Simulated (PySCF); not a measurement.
CH3, charge +1, singlet, at a GFN2-xTB geometry (a state made from the parent by changing its charge). Base run: R2SCAN/def2-SVP (PySCF).

Here is a job for PySCF.
```python
from pyscf import gto, scf, dft

mol = gto.Mole()
mol.atom = '''
    C     0.00000000    0.00000000    0.00000000
    H     1.08014530   -0.22160089    0.00160170
    H    -0.73197963   -0.82463006   -0.00380554
    H    -0.34816567    1.04623095    0.00220384
'''
mol.basis = 'def2-svp'
mol.charge = 1
mol.verbose = 5
mol.build()

mf = dft.RKS(mol)
mf.xc = 'r2scan'
mf.kernel()
```

Variants of this job, named by their change:

| change | ΔE vs base (µEh) | grid points | electrons on the grid |
|---|---|---|---|
| base | 0.0 | 43544 | 8.00000 |
| grids.level = 2 | -34.9 | 27328 | 8.00000 |
| grids.prune = dft.gen_grid.sg1_prune | 2.2 | 19272 | 8.00001 |
| grids.level = 1 | 215 | 12600 | 8.00000 |
| grids.atom_grid = (99, 590) | 5.5 | 130992 | 8.00000 |
| grids.atom_grid = (30, 110) | -504 | 9864 | 7.99999 |
| grids.atom_grid = (150, 974) | 9.9 | 327720 | 8.00000 |
| grids.radi_method = gauss_chebyshev | -28.0 | 42608 | 8.00000 |
| grids.radi_method = mura_knowles | 13.5 | 41816 | 8.00000 |
| grids.level = 7 | 8.6 | 237008 | 8.00000 |
| grids.level = 4 | 17.0 | 75736 | 8.00000 |
